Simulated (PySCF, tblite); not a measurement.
Isomers of C2H11NSSi2. Computed with GFN2-xTB (tblite): harmonic, unscaled wavenumbers at the GFN2-xTB geometry, gas phase. The method is semi-empirical: single wavenumbers can be off by several per cent or more. Modes of hydrogen on silicon can be 10 to 20 % off. One conformer each.

Electronic energies: PBE0/pcSseg-1 single points on the GFN2-xTB geometries (PySCF, gas phase).

```csv
SMILES,"electronic energy, lowest = 0 (kcal/mol)"
CCS[SiH2]N[SiH3],16.7
CC[SiH2]S[SiH2]N,0.0
CN[Si@H]([SiH3])SC,32.5
```

Problem. How do GFN2-xTB zero-point energies change the relative energies?

Solution. 
```csv
SMILES,ZPE (kcal/mol),of it from modes above 1550 cm⁻¹,electronic (kcal/mol),"with ZPE, lowest = 0 (kcal/mol)",lowest mode (cm⁻¹),rings
CC[SiH2]S[SiH2]N,79.1,44.5,0.0,0.0,32,0
CCS[SiH2]N[SiH3],77.0,42.7,16.7,14.6,23,0
CN[Si@H]([SiH3])SC,78.0,43.3,32.5,31.4,45,0
```

The zero-point energies span 2.1 kcal/mol, from `CCS[SiH2]N[SiH3]` to `CC[SiH2]S[SiH2]N`. The order is unchanged.

Problem. And how do the electronic energies of GFN2-xTB itself compare?

Solution. `CC[SiH2]S[SiH2]N` 4.7; `CCS[SiH2]N[SiH3]` 0.0; `CN[Si@H]([SiH3])SC` 30.8 kcal/mol, lowest = 0. Against the energies above, taken from the same isomer `CC[SiH2]S[SiH2]N`, the largest difference is 21.4 kcal/mol.

Wall time of the runs with 17 atoms in the input: PBE0/pcSseg-1 NMR shielding in PySCF (3 runs), 26 to 61 s each. They ran on one thread of Arm Neoverse N1 or Arm Neoverse V1. The hosts were shared with other jobs.
